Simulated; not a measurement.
Values are calculated unless marked as measured or tabulated.
All-electron atom: Db3+ in [Rn] 5f14 6d2 (the NIST ground configuration).

Code: a radial shooting solver on a logarithmic mesh with Libxc functionals. Model: Dirac Kohn-Sham, BLYP, spin-unpolarised, spherical densities, point nucleus; open shells fill j = l - 1/2 first.

Energy parts (hartree):
total: -39792.9330
kinetic: 53910.0174
electron-nucleus: -107464.5154
Hartree: 14380.9894
exchange-correlation: -619.4243

Orbitals (lengths in bohr, moments of r in powers of bohr; r(90%) holds 90 % of the orbital's charge):
orbital,occ.,eigenvalue (hartree),<1/r>,r(90%),<r^4>,<r>,small-component weight
1s1/2,2,-5948.010,162.0,0.0208,9.200e-08,0.01100,1.76e-01
2s1/2,2,-1172.693,42.32,0.0727,0.00001157,0.04529,4.28e-02
2p1/2,2,-1134.208,42.04,0.0621,6.327e-06,0.03589,4.29e-02
2p3/2,4,-855.0888,26.61,0.0784,0.00001576,0.04810,3.38e-02
3s1/2,2,-308.6838,15.02,0.177,0.0004138,0.1191,1.49e-02
3p1/2,2,-291.4587,14.86,0.169,0.0003426,0.1110,1.49e-02
3p3/2,4,-224.9446,10.74,0.199,0.0006627,0.1328,1.22e-02
3d3/2,4,-199.6803,10.65,0.177,0.0004048,0.1136,1.21e-02
3d5/2,6,-187.4844,9.960,0.185,0.0004823,0.1197,1.15e-02
4s1/2,2,-85.31593,6.409,0.368,0.007925,0.2564,5.69e-03
4p1/2,2,-77.32104,6.274,0.367,0.007826,0.2530,5.57e-03
4p3/2,4,-58.87295,4.872,0.424,0.01392,0.2937,4.54e-03
4d3/2,4,-46.83693,4.702,0.423,0.01357,0.2862,4.32e-03
4d5/2,6,-43.68105,4.458,0.438,0.01569,0.2975,4.09e-03
4f5/2,6,-27.82760,4.232,0.425,0.01374,0.2782,3.74e-03
4f7/2,8,-26.92640,4.141,0.433,0.01471,0.2835,3.65e-03
5s1/2,2,-21.18515,2.929,0.725,0.1227,0.5149,2.05e-03
5p1/2,2,-17.80691,2.808,0.750,0.1392,0.5281,1.94e-03
5p3/2,4,-12.81473,2.264,0.869,0.2509,0.6119,1.53e-03
5d3/2,4,-8.01843,2.049,0.956,0.3638,0.6598,1.30e-03
5d5/2,6,-7.29416,1.948,0.996,0.4291,0.6872,1.21e-03
5f5/2,6,-1.88215,1.487,1.38,1.655,0.8865,7.47e-04
5f7/2,8,-1.75939,1.443,1.42,1.890,0.9124,7.11e-04
6s1/2,2,-4.04727,1.235,1.57,2.697,1.110,5.26e-04
6p1/2,2,-2.98151,1.110,1.74,4.053,1.216,4.34e-04
6p3/2,4,-2.13674,0.8791,2.12,8.782,1.472,2.94e-04
6d3/2,2,-1.02881,0.6245,3.03,35.51,2.028,1.46e-04
6d5/2,0,-0.96982,0.5890,3.19,43.44,2.137,1.30e-04
7s1/2,0,-1.04703,0.4790,3.76,86.79,2.656,9.36e-05
7p1/2,0,-0.81205,0.4123,4.35,154.8,3.064,7.12e-05
7p3/2,0,-0.68736,0.3546,5.00,272.4,3.544,5.69e-05

The highest occupied level is 6d3/2 at -27.995 eV. The configuration is held as typed, so some empty levels lie below it. The density falls to 0.001 e/bohr^3 at r = 3.58 bohr.

Timing: the run behind this took 0.29 s of wall time on one thread (processor not recorded).
